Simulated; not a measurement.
The mendelevium ion Md96+, 5 electrons, occupied as [He] 2s2 2p1. Calculated with a radial shooting solver on a logarithmic mesh with Libxc functionals: non-relativistic Kohn-Sham, PBE, spin-polarised, spherical densities, point nucleus; open shells are filled with parallel spins first (spin-orbit coupling, left out, can overturn this in heavy ions); relativity is left out, which matters for an element this heavy.

Normalised radial functions P(r) = r R(r), r in bohr:

```
   r/bohr * 1s down, o 2s up (the largest magnitude, 7.37, reaches the edge; | marks zero, & curves that meet)
 0.001063                             | o    *
  0.00117                             |  o    *
 0.001287                             |  o    *
 0.001417                             |  o     *
  0.00156                             |  o      *
 0.001717                             |   o      *
  0.00189                             |   o       *
 0.002081                             |   o       *
  0.00229                             |    o       *
 0.002521                             |    o        *
 0.002775                             |    o          *
 0.003055                             |     o          *
 0.003362                             |     o           *
 0.003701                             |     o            *
 0.004074                             |      o            *
 0.004485                             |      o             *
 0.004897                             |      o              *
  0.00539                             |       o              *
 0.005934                             |       o               *
 0.006531                             |       o                *
  0.00719                             |       o                 *
 0.007914                             |       o                 *
 0.008711                             |       o                  *
 0.009589                             |       o                  *
  0.01056                             |       o                  *
  0.01162                             |      o                   *
  0.01279                             |     o                   *
  0.01408                             |    o                   *
   0.0155                             |   o                   *
  0.01706                             |  o                   *
  0.01878                             |o                   *
  0.02067                            o|                  *
  0.02257                           o |                *
  0.02484                         o   |              *
  0.02735                      o      |            *
   0.0301                    o        |          *
  0.03314                  o          |        *
  0.03648                 o           |      *
  0.04015               o             |    *
   0.0442              o              |   *
  0.04865             o               |  *
  0.05355             o               | *
  0.05895             o               |*
  0.06489              o              |*
  0.07142                o            *
  0.07862                 o           *
  0.08654                   o         *
  0.09526                     o       *
    0.104                       o     *
   0.1145                        o    *
    0.126                          o  *
   0.1387                           o *
   0.1527                            o*
   0.1681                            o*
   0.1851                             &
   0.2037                             &
```

1s down: eigenvalue -134679 eV, 0 radial nodes, <r> = 0.0149 bohr, 90 % of the charge inside 0.0265 bohr. 2s up: eigenvalue -32670 eV, 1 radial node at r = 0.0199 bohr, <r> = 0.0605 bohr, 90 % of the charge inside 0.0921 bohr.

Timing: the calculation behind this needed 0.05 s on one thread (processor not recorded).
